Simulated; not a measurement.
Problem. Species: At72+. Configuration: [Ne] 3s2 3p1. All-electron calculation, Dirac Kohn-Sham, PBE, spin-unpolarised, spherical densities, finite nucleus; open shells fill j = l - 1/2 first; Fermi nuclear charge, rms radius 5.5391 fm. Program: a radial shooting solver on a logarithmic mesh with Libxc functionals. Some entries of the table are withheld. Estimate them.

| orbital | occ. | eigenvalue (eV) | r(max) (bohr) | <r^2> (bohr^2) |
|---|---|---|---|---|
| 1s1/2 | 2 | -102344.6 | 0.009299 | 0.0003250 |
| 2s1/2 | 2 | -23675.31 | 0.05422 | 0.004730 |
| 2p1/2 | 2 | (1) | 0.03935 | 0.003296 |
| 2p3/2 | 4 | (2) | 0.04726 | 0.004403 |
| 3s1/2 | 2 | (3) | 0.1460 | 0.02677 |
| 3p1/2 | 1 | -9440.865 | 0.1348 | (4) |
| 3p3/2 | 0 | -8713.109 | 0.1486 | (5) |
| 3d3/2 | 0 | -8462.698 | 0.1126 | 0.02030 |
| 3d5/2 | 0 | -8295.648 | 0.1163 | 0.02146 |
| 4s1/2 | 0 | -5163.425 | 0.2891 | 0.09150 |

Solution. 
(1) 2p1/2 eigenvalue (eV): -23111.47
(2) 2p3/2 eigenvalue (eV): -20440.26
(3) 3s1/2 eigenvalue (eV): -9643.671
(4) 3p1/2 <r^2> (bohr^2): 0.02371
(5) 3p3/2 <r^2> (bohr^2): 0.02814

Cost: the run behind this took 0.05 s on one thread (processor not recorded).
